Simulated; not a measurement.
Born–Oppenheimer molecular dynamics of BFH5NO2 (10 atoms, charge 0, multiplicity 1). It starts at the highest image of a converged band. Of that band: The profile has 2 maxima (images 1, 5) with wells between them (image 3): this band takes more than one step, which may be the mechanism or a detour left from its start path. A structure lower than the first end lies on the path between it and the top, so the climb from that side starts below the end, which may itself be a saddle point or a shallow side well. A vibrational analysis at the climbing image gives one clearly imaginary mode, 812i cm⁻¹: a first-order saddle point.

Level of theory: RKS BLYP-D4/cc-pVDZ.

| Property | Result |
| --- | --- |
| ensemble | NVE (velocity Verlet) |
| time step | 0.5 fs |
| steps asked | 200 |
| starting velocities drawn for | 100 K |
| seed | 9424 |

Frames 0.5 fs apart, positions in Å, forces in eV/Å.

Velocities at 65.0 fs (Å/ps):

```
B 1.35 -1.95 3.45
F 8.75 -7.66 -7.83
O -4.14 6.77 0.55
O -4.58 3.52 2.83
H 5.07 -9.88 -3.94
N -0.76 0.04 2.73
H -12.22 -1.51 20.67
H -10.50 5.10 3.44
H -1.15 2.37 -4.61
H -11.61 5.33 3.50
```

```xyz
10
Properties=species:S:1:pos:R:3:forces:R:3 time_fs=65.0 energy_less_start_eV=-0.248 T=340
B -0.504 0.383 0.163 -0.12 0.92 -0.17
F 1.261 -1.113 -1.767 -0.13 0.00 0.47
O -0.024 1.617 -0.342 -0.04 -0.42 0.63
O -1.733 -0.132 -0.260 0.63 0.22 -0.25
H 1.090 -1.170 -0.831 0.01 0.07 -0.12
N 0.222 -0.343 1.163 0.11 -0.17 -0.58
H 0.680 1.992 0.248 -0.45 -0.33 -0.55
H -2.040 0.348 -1.059 0.03 -0.05 0.25
H 1.009 0.037 1.677 0.19 0.15 0.09
H -0.213 -1.120 1.639 -0.23 -0.40 0.23
10
Properties=species:S:1:pos:R:3:forces:R:3 time_fs=65.5 energy_less_start_eV=-0.240 T=332
B -0.503 0.382 0.164 -0.21 1.01 -0.27
F 1.265 -1.116 -1.771 -0.16 0.00 0.57
O -0.026 1.621 -0.341 -0.02 -0.51 0.71
O -1.735 -0.130 -0.258 0.66 0.23 -0.25
H 1.093 -1.175 -0.833 0.03 0.08 -0.22
N 0.222 -0.343 1.164 0.04 -0.23 -0.59
H 0.673 1.991 0.258 -0.45 -0.30 -0.59
H -2.046 0.351 -1.057 0.06 -0.06 0.28
H 1.008 0.038 1.674 0.23 0.15 0.13
H -0.219 -1.118 1.641 -0.19 -0.36 0.22
10
Properties=species:S:1:pos:R:3:forces:R:3 time_fs=66.0 energy_less_start_eV=-0.232 T=325
B -0.503 0.381 0.166 -0.30 1.08 -0.37
F 1.270 -1.120 -1.775 -0.17 0.00 0.65
O -0.029 1.624 -0.341 -0.05 -0.62 0.75
O -1.737 -0.128 -0.257 0.70 0.22 -0.22
H 1.095 -1.180 -0.836 0.04 0.08 -0.30
N 0.221 -0.343 1.165 -0.02 -0.30 -0.57
H 0.666 1.989 0.267 -0.39 -0.25 -0.58
H -2.051 0.353 -1.055 0.08 -0.05 0.29
H 1.009 0.040 1.673 0.24 0.14 0.16
H -0.226 -1.117 1.643 -0.12 -0.28 0.19
10
Properties=species:S:1:pos:R:3:forces:R:3 time_fs=66.5 energy_less_start_eV=-0.226 T=319
B -0.502 0.381 0.168 -0.39 1.14 -0.46
F 1.274 -1.124 -1.778 -0.18 0.00 0.69
O -0.031 1.627 -0.340 -0.12 -0.76 0.74
O -1.739 -0.127 -0.256 0.75 0.19 -0.18
H 1.098 -1.184 -0.839 0.05 0.08 -0.34
N 0.221 -0.343 1.166 -0.07 -0.39 -0.52
H 0.657 1.986 0.273 -0.29 -0.17 -0.52
H -2.055 0.355 -1.051 0.09 -0.04 0.28
H 1.009 0.042 1.671 0.23 0.11 0.16
H -0.233 -1.116 1.646 -0.04 -0.17 0.14
10
Properties=species:S:1:pos:R:3:forces:R:3 time_fs=67.0 energy_less_start_eV=-0.221 T=314
B -0.502 0.381 0.169 -0.48 1.19 -0.54
F 1.278 -1.128 -1.782 -0.18 0.00 0.69
O -0.033 1.630 -0.340 -0.24 -0.90 0.69
O -1.741 -0.125 -0.254 0.80 0.15 -0.11
H 1.101 -1.188 -0.844 0.05 0.08 -0.34
N 0.221 -0.343 1.167 -0.10 -0.47 -0.44
H 0.648 1.984 0.279 -0.15 -0.07 -0.42
H -2.060 0.358 -1.047 0.08 -0.01 0.24
H 1.011 0.044 1.670 0.18 0.06 0.16
H -0.239 -1.116 1.650 0.05 -0.04 0.08
10
Properties=species:S:1:pos:R:3:forces:R:3 time_fs=67.5 energy_less_start_eV=-0.214 T=307
B -0.501 0.381 0.170 -0.56 1.22 -0.60
F 1.282 -1.132 -1.786 -0.18 0.00 0.65
O -0.035 1.633 -0.339 -0.38 -1.04 0.60
O -1.743 -0.123 -0.253 0.85 0.11 -0.03
H 1.104 -1.192 -0.848 0.04 0.08 -0.30
N 0.220 -0.343 1.168 -0.12 -0.53 -0.35
H 0.638 1.980 0.284 0.01 0.05 -0.30
H -2.065 0.360 -1.042 0.07 0.04 0.18
H 1.013 0.046 1.669 0.11 0.01 0.13
H -0.246 -1.115 1.653 0.14 0.08 0.01
10
Properties=species:S:1:pos:R:3:forces:R:3 time_fs=68.0 energy_less_start_eV=-0.207 T=300
B -0.501 0.381 0.172 -0.63 1.23 -0.65
F 1.287 -1.136 -1.789 -0.16 0.01 0.57
O -0.037 1.636 -0.338 -0.53 -1.19 0.49
O -1.745 -0.121 -0.252 0.91 0.05 0.07
H 1.107 -1.196 -0.854 0.03 0.07 -0.22
N 0.220 -0.344 1.169 -0.11 -0.57 -0.26
H 0.628 1.978 0.287 0.19 0.17 -0.16
H -2.069 0.362 -1.038 0.05 0.09 0.11
H 1.015 0.049 1.669 0.03 -0.05 0.10
H -0.253 -1.115 1.657 0.23 0.19 -0.04
10
Properties=species:S:1:pos:R:3:forces:R:3 time_fs=68.5 energy_less_start_eV=-0.198 T=291
B -0.501 0.382 0.173 -0.69 1.23 -0.69
F 1.291 -1.139 -1.792 -0.15 0.02 0.46
O -0.039 1.639 -0.337 -0.67 -1.31 0.38
O -1.746 -0.119 -0.251 0.96 -0.01 0.16
H 1.110 -1.200 -0.860 0.00 0.06 -0.11
N 0.219 -0.344 1.170 -0.09 -0.58 -0.19
H 0.619 1.975 0.291 0.37 0.28 -0.01
H -2.073 0.364 -1.032 0.02 0.14 0.03
H 1.017 0.051 1.669 -0.06 -0.11 0.06
H -0.259 -1.114 1.660 0.30 0.28 -0.09
10
Properties=species:S:1:pos:R:3:forces:R:3 time_fs=69.0 energy_less_start_eV=-0.188 T=282
B -0.501 0.383 0.173 -0.74 1.22 -0.70
F 1.295 -1.143 -1.796 -0.12 0.03 0.34
O -0.042 1.641 -0.336 -0.78 -1.41 0.28
O -1.748 -0.117 -0.249 1.01 -0.06 0.24
H 1.113 -1.204 -0.867 -0.02 0.05 0.01
N 0.219 -0.345 1.171 -0.05 -0.56 -0.14
H 0.611 1.973 0.295 0.51 0.37 0.10
H -2.077 0.367 -1.027 0.00 0.18 -0.04
H 1.019 0.053 1.669 -0.15 -0.16 0.03
H -0.264 -1.113 1.663 0.34 0.34 -0.12
10
Properties=species:S:1:pos:R:3:forces:R:3 time_fs=69.5 energy_less_start_eV=-0.180 T=275
B -0.501 0.384 0.174 -0.78 1.19 -0.70
F 1.299 -1.147 -1.799 -0.10 0.04 0.21
O -0.044 1.643 -0.335 -0.84 -1.47 0.22
O -1.749 -0.115 -0.248 1.04 -0.10 0.30
H 1.116 -1.207 -0.873 -0.05 0.04 0.14
N 0.218 -0.345 1.172 -0.01 -0.51 -0.13
H 0.604 1.972 0.298 0.60 0.43 0.18
H -2.082 0.370 -1.021 -0.02 0.22 -0.10
H 1.020 0.055 1.669 -0.22 -0.21 -0.01
H -0.268 -1.111 1.666 0.37 0.36 -0.13
10
Properties=species:S:1:pos:R:3:forces:R:3 time_fs=70.0 energy_less_start_eV=-0.175 T=270
B -0.502 0.386 0.175 -0.80 1.15 -0.68
F 1.304 -1.151 -1.802 -0.08 0.05 0.09
O -0.047 1.645 -0.334 -0.84 -1.48 0.21
O -1.750 -0.113 -0.246 1.06 -0.13 0.34
H 1.119 -1.210 -0.879 -0.07 0.03 0.26
N 0.218 -0.346 1.173 0.03 -0.42 -0.15
H 0.598 1.972 0.302 0.63 0.46 0.20
H -2.086 0.374 -1.016 -0.04 0.24 -0.13
H 1.021 0.056 1.669 -0.27 -0.24 -0.03
H -0.272 -1.107 1.669 0.37 0.34 -0.11
10
Properties=species:S:1:pos:R:3:forces:R:3 time_fs=70.5 energy_less_start_eV=-0.173 T=268
B -0.502 0.387 0.175 -0.81 1.10 -0.64
F 1.308 -1.155 -1.806 -0.06 0.06 0.00
O -0.050 1.647 -0.333 -0.77 -1.45 0.25
O -1.751 -0.111 -0.245 1.06 -0.14 0.34
H 1.122 -1.214 -0.885 -0.09 0.02 0.35
N 0.217 -0.347 1.173 0.06 -0.32 -0.20
H 0.594 1.973 0.307 0.59 0.45 0.16
H -2.090 0.378 -1.012 -0.04 0.25 -0.14
H 1.022 0.057 1.668 -0.30 -0.26 -0.04
H -0.274 -1.103 1.671 0.34 0.29 -0.08
```

Of the whole run (100 fs, mean temperature of the second half 308 K): The conserved energy stayed within 0.041 meV per atom of its start (net change 0.0055 meV per atom), so the integration is sound. The kinetic energy rose, since the run started high on the potential surface and went downhill. It ends in pieces (BH4NO2 + FH), so much of that is their flight and rotation, not heat. A run of 0.1 ps of so small a system gives no equilibrium averages. The orbitals stay closed-shell, which can raise the energy where a bond breaks towards radicals; this wasn't checked here.

Run time: 2.4 min on 2 threads of Intel(R) Xeon(R) 6975P-C (Granite Rapids), on a shared host, peak memory 0.14 GiB.
